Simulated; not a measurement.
Q: Spin polarisation of the 4f10 shell in Dy. Start: [Xe] 4f(up 5, down 5) 6s2; electrons of 4f are moved from spin down to spin up, other shells keep equal spins. Calculated with a radial shooting solver on a logarithmic mesh with Libxc functionals: scalar-relativistic Kohn-Sham, r2SCAN, spin-polarised, spherical densities, finite nucleus; meta-GGA in the generalised Kohn-Sham scheme; Fermi nuclear charge, rms radius of each element as measured or else 0.836 A^(1/3) + 0.57 fm. Estimate the energy gained and the exchange splitting at a moment of 4 Bohr magnetons.

A: At moment 4 the spin-polarisation energy is -3.970 eV and the 4f exchange splitting 3.961 eV, that is 0.990 eV per Bohr magneton; E = -I m^2/4 would give I = 0.992 eV.

Of two timed runs behind this, the shorter needed 0.35 s of wall time and the longer 0.46 s, on one thread (processor not recorded).
